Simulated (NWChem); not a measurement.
|  | SMILES | formula | geometry optimised at |
|---|---|---|---|
| A | BCl | BH2Cl | PBE0/def2-SVP |
| B | [OH][Pb][SH] | PbH2SO, singlet | PBE0/def2-SVP |
| C | [BeH][CH3] | CH4Be | PBE0/def2-SVP |
| D | B(Br)(Cl)O | BHOBrCl | B3LYP/6-31G* (spherical d) |

Question: Rank by vertical ionisation energy (ΔSCF), lowest first, as NWChem gives it at PBE/def2-SVP; def2 core potentials past Kr. Flexible species stand in one conformer each, which need not be the lowest.

Answer: B (8.91 eV), D (10.40 eV), C (10.78 eV), A (11.01 eV)
